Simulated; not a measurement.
An input meant for Cu(AsH3)(NH2) (CuAsNH₅) (charge 0, singlet).

```yaml
crystal:
  periodic: [false, false, false]
  atoms:
    - {symbol: Cu, position_ang: [-0.006215, -0.036180, -0.620001]}
    - {symbol: As, position_ang: [0.132400, -0.021839, 1.538374]}
    - {symbol: H, position_ang: [-1.310924, -0.537676, 2.282511]}
    - {symbol: H, position_ang: [0.088574, 1.434584, 2.526200]}
    - {symbol: H, position_ang: [1.085561, -0.812787, 2.491049]}
    - {symbol: N, position_ang: [0.039938, -0.180978, -2.390155]}
    - {symbol: H, position_ang: [0.799551, 0.279800, -2.929805]}
    - {symbol: H, position_ang: [-0.930543, 0.245679, -2.974770]}
basis:
  gaussian: {orbitals: def2-TZVP, final_grid: {core_spheres: 20, valence_spheres: 16, degree: 47}, nuclear_model: gaussian}
hamiltonian: {xc: {name: rPW86-PBE}, dispersion: d3bj}
scf: {omitted_lower_state_checks: [starts]}
relax: {f_tol: 0.001, max_steps: 2}
output: {forces: true}
```

```sh
$ dft run in.yaml --threads 4 --pin off --events-out ev --progress --plain --max-ram 3916MiB
```

Output, abridged:

```
Functional definition: rPW86-PBE
1201 factors; their error is unknown
mean field evaluation 1: about -107086.2617 eV, gradient 8.8e1 eV
mean field evaluation 2: about -106644.4048 eV, gradient 5.4e2 eV
mean field evaluation 4: about -107095.2389 eV, gradient 6.1e1 eV
mean field evaluation 8: about -107100.3877 eV, gradient 1.3e0 eV
mean field evaluation 16: about -107100.3544 eV, gradient 3.6e-3 eV
mean field -107100.35442467 eV, -3935.8654298790 hartree, gradient 1.1e-5 eV, S^2 0.000000; 0 other end points of the search recorded, 0 dependent functions left out
reference -107100.35455204 eV, -3935.8654345599 hartree; 37, 37 occupied and 117, 117 virtual orbitals, 1201 factors
relax step   1: F+E_penalty+E_count = -107100.50095728 eV  Δ(F+E_penalty+E_count) = +0.000e0 eV  max|allowed force component| = 3.841e0 eV/Å  Δτ_max = 0.0000 Å  (32 SCF iters, accepted)
1201 factors; their error is unknown
mean field -107101.42659330 eV, -3935.9048313495 hartree, gradient 1.9e-5 eV, S^2 0.000000; 0 other end points of the search recorded, 0 dependent functions left out
reference -107101.42672000 eV, -3935.9048360055 hartree; 37, 37 occupied and 117, 117 virtual orbitals, 1201 factors
relax step   2: F+E_penalty+E_count = -107101.57288873 eV  Δ(F+E_penalty+E_count) = -1.072e0 eV  max|allowed force component| = 1.970e0 eV/Å  Δτ_max = 0.1948 Å  (39 SCF iters, accepted)
Error: geometry relaxation did not converge after 2 steps: max|allowed force component| = 1.97e0 eV/Å (threshold 1.0e-3). Raise `relax.max_steps` over both its present limit and 2, loosen `relax.f_tol`, or start from a geometry closer to equilibrium. Where this run's directory can be resumed (`checkpoint.write`), a resume goes on for up to `relax.max_steps` more
```

In this input the relaxation is allowed too few steps for its threshold. The SCF steps converged, but the relaxation ran out of steps.

Run time: the run behind this (8 atoms in its input) lasted 6.5 s of wall time on 4 threads of Arm Neoverse V1. The host was shared, so the time is rough. The program was a development build.
